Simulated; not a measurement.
C3H7ClSi (`C[Si]1(Cl)CC1`), relaxed with RKS PBE0-D4/def2-TZVP in the Gaussian-basis code of the program from a PBE-D4/def2-SVP geometry. The force threshold is 0.005 eV/Å; the program also tests the step.

Total charge 0; spin multiplicity 1.

Start:

```xyz
12

C     0.978    1.566    0.470
Si    0.282   -0.170    0.512
Cl    0.969   -1.244    2.162
C    -0.160   -1.136   -1.010
C    -1.385   -0.622   -0.168
H     2.084    1.547    0.418
H     0.680    2.133    1.374
H     0.589    2.094   -0.424
H    -0.025   -0.690   -2.011
H    -0.009   -2.230   -1.020
H    -2.019    0.151   -0.639
H    -1.985   -1.399    0.336
```

Question: By how much does the energy fall, and how many steps does the optimiser take? (An estimate is asked.)

Answer: the program gave: 0.07 eV, in 4 steps.

Question: Which bonds change most? (Best estimate.)

Answer: Computed: Si2–Cl3 from 2.085 to 2.052 Å; Si2–C5 from 1.856 to 1.827 Å; Si2–C4 from 1.856 to 1.827 Å; C1–Si2 from 1.870 to 1.851 Å.

Question: Give the relaxed structure. (Best estimate.)

Answer: The calculation gave: 
```xyz
12

C     0.967    1.547    0.465
Si    0.274   -0.170    0.503
Cl    0.955   -1.217    2.132
C    -0.147   -1.124   -0.997
C    -1.372   -0.611   -0.157
H     2.057    1.525    0.412
H     0.675    2.103    1.358
H     0.585    2.071   -0.414
H    -0.029   -0.682   -1.982
H    -0.012   -2.201   -1.010
H    -1.992    0.142   -0.634
H    -1.960   -1.384    0.326
```

Wall-clock time of a run on this molecule (12 atoms): PBE0-D4/def2-TZVP relaxation, 18 s. It ran on 4 threads of Arm Neoverse V2. The host was shared with other jobs. The program was a development build.
